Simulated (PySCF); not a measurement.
## Relativistic effects on the NMR shieldings of SMILES C[P+](C)(C)[S-]->[Au][F], C$_{3}$H$_{9}$AuFPS

Bonds: Au1-S2, Au1-F16, S2-P3, P3-C4, P3-C5, P3-C6. C4 carries H7, H8, H9; C5 carries H10, H11, H12; C6 carries H13, H14, H15.

Method: GIAO shieldings at PBE0/pcSseg-1 (x2c-TZVPall-2c with s functions decontracted on Au), gas phase, finite nuclei, PBE0-D3(BJ)/def2-SVP geometry; PySCF integrals, density fitting.

Equivalent atoms are averaged.

Isotropic shieldings, spin-free X2C:
```json
{"atoms": "Au1", "σ (ppm)": "6770"}
{"atoms": "F16", "σ (ppm)": "423.8"}
{"atoms": "C4/C5/C6", "σ (ppm)": "160.1"}
{"atoms": "H7/H8/H9/H10/H11/H12/H13/H14/H15", "σ (ppm)": "29.49"}
```

(1) What does spin–orbit coupling add to each value?

(2) How much does spin–orbit coupling lower the total energy, and what happens to the HOMO–LUMO gap?

Results:

(1) 
```csv
atoms,place against the nearest atom past Zn,spin change,"σ, full (ppm)"
Au1,itself,+5330,12100
F16,bonded,-11.6,412.2
C4/C5/C6,3 bonds away,+2.7,162.8
H7/H8/H9/H10/H11/H12/H13/H14/H15,4 bonds away,+0.04,29.53
```

Spin change: spin–orbit X2C less spin-free X2C; at a heavy nucleus it also holds the spin-dependent field terms, which shield all compounds of the element alike (a few ppm at F already). Among H and C the largest spin change is at C4/C5/C6 (3 bonds away): shielded by 2.7 ppm, so its chemical shift falls against a spin-free estimate.

(2) With screened-nuclear spin–orbit coupling the energy falls by 512.4 eV, nearly all of it in the cores of the heavy atoms; the gap goes from 6.26 to 6.09 eV.

Of two timed runs behind this (inputs of 16 atoms), the shorter needed 2.6 min of wall time and the longer 10 min, on one thread of Arm Neoverse V2. The hosts were shared with other jobs.
